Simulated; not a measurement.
Effect of the nuclear size on neutral radium, [Rn] 7s2. Method: Dirac Kohn-Sham, LDA (Slater exchange, Perdew-Wang correlation), spin-unpolarised, spherical densities, finite nucleus; Fermi nuclear charge, rms radius 5.7211 fm; computed with a radial shooting solver on a logarithmic mesh with Libxc functionals. The rms radius is varied about that value; shifts are against it.

[
 {"rms radius (fm)": "4.6684", "total energy shift (eV)": "-83.1", "density at nucleus (e/bohr^3)": "4.898e+06", "1s1/2 shift (meV)": "-32600", "2s1/2 shift (meV)": "-5260", "5p1/2 shift (meV)": "0.794", "6s1/2 shift (meV)": "-11.7", "6p1/2 shift (meV)": "1.87", "7s1/2 shift (meV)": "-0.620", "7p1/2 (empty) shift (meV)": "0.624"},
 {"rms radius (fm)": "5.3664", "total energy shift (eV)": "-28.9", "density at nucleus (e/bohr^3)": "4.562e+06", "1s1/2 shift (meV)": "-11300", "2s1/2 shift (meV)": "-1830", "5p1/2 shift (meV)": "0.272", "6s1/2 shift (meV)": "-4.07", "6p1/2 shift (meV)": "0.649", "7s1/2 shift (meV)": "-0.216", "7p1/2 (empty) shift (meV)": "0.217"},
 {"rms radius (fm)": "5.7211", "total energy shift (eV)": "0", "density at nucleus (e/bohr^3)": "4.415e+06", "1s1/2 shift (meV)": "0.000", "2s1/2 shift (meV)": "0.000", "5p1/2 shift (meV)": "0.000", "6s1/2 shift (meV)": "0.000", "6p1/2 shift (meV)": "0.000", "7s1/2 shift (meV)": "0.000", "7p1/2 (empty) shift (meV)": "0.000"},
 {"rms radius (fm)": "6.2703", "total energy shift (eV)": "46.6", "density at nucleus (e/bohr^3)": "4.213e+06", "1s1/2 shift (meV)": "18300", "2s1/2 shift (meV)": "2950", "5p1/2 shift (meV)": "-0.428", "6s1/2 shift (meV)": "6.55", "6p1/2 shift (meV)": "-1.04", "7s1/2 shift (meV)": "0.347", "7p1/2 (empty) shift (meV)": "-0.349"},
 {"rms radius (fm)": "6.3733", "total energy shift (eV)": "55.6", "density at nucleus (e/bohr^3)": "4.178e+06", "1s1/2 shift (meV)": "21800", "2s1/2 shift (meV)": "3510", "5p1/2 shift (meV)": "-0.509", "6s1/2 shift (meV)": "7.81", "6p1/2 shift (meV)": "-1.24", "7s1/2 shift (meV)": "0.414", "7p1/2 (empty) shift (meV)": "-0.416"}
]

Slopes of the eigenvalues against <r^2> in GHz/fm^2, as finite differences over the two radii next to the reference (eigenvalue slopes, not the field-shift constants of lines): 1s1/2 681000, 2s1/2 110000, 5p1/2 -16.1, 6s1/2 244, 6p1/2 -38.9, 7s1/2 12.9, 7p1/2 (empty) -13.0.

Run times: 5 timed runs behind this took 0.25 s of wall time each, on one thread (processor not recorded).
